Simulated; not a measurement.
Results of a calculation; reference values are marked as such.
Md60+, 41 electrons, occupied as [Kr] 4d5. Code: a radial shooting solver on a logarithmic mesh with Libxc functionals. Model: non-relativistic Kohn-Sham, PBE, spin-polarised, spherical densities, point nucleus; open shells are filled with parallel spins first (spin-orbit coupling, left out, can overturn this in heavy ions); relativity is left out, which matters for an element this heavy.

Radial electron density D(r) = 4 pi r^2 rho(r):

```
   r/bohr * D(r) (the largest magnitude, 189, reaches the edge; | marks zero)
 0.001287 |  *
 0.001452 |   *
 0.001637 |    *
 0.001845 |     *
 0.002081 |       *
 0.002346 |        *
 0.002645 |          *
 0.002982 |            *
 0.003362 |               *
 0.003791 |                 *
 0.004274 |                    *
 0.004781 |                       *
  0.00539 |                          *
 0.006078 |                             *
 0.006853 |                               *
 0.007726 |                                  *
 0.008711 |                                    *
 0.009822 |                                     *
  0.01107 |                                     *
  0.01249 |                                     *
  0.01408 |                                    *
  0.01587 |                                    *
   0.0179 |                                   *
  0.02018 |                                   *
  0.02257 |                                    *
  0.02545 |                                       *
  0.02869 |                                          *
  0.03235 |                                              *
  0.03648 |                                                  *
  0.04113 |                                                     *
  0.04637 |                                                      *
  0.05228 |                                                     *
  0.05895 |                                                  *
  0.06646 |                                               *
  0.07494 |                                             *
  0.08449 |                                              *
  0.09526 |                                                *
   0.1066 |                                                  *
   0.1201 |                                                 *
   0.1355 |                                            *
   0.1527 |                                   *
   0.1722 |                          *
   0.1942 |                     *
   0.2189 |                   *
   0.2468 |                   *
   0.2783 |                   *
   0.3138 |                 *
   0.3538 |            *
   0.3989 |      *
   0.4461 |   *
    0.503 |*
   0.5672 *
   0.6395 *
    0.721 *
   0.8129 *
   0.9166 *
```

D(r) has 4 maxima, at r = 0.0113, 0.0453, 0.110, 0.261 bohr, and minima at 0.0188, 0.0768, 0.221 bohr, inside which lie 1.88, 11.52, 29.54 electrons.

Time and hardware: the calculation behind this took 0.15 s on one thread (processor not recorded).
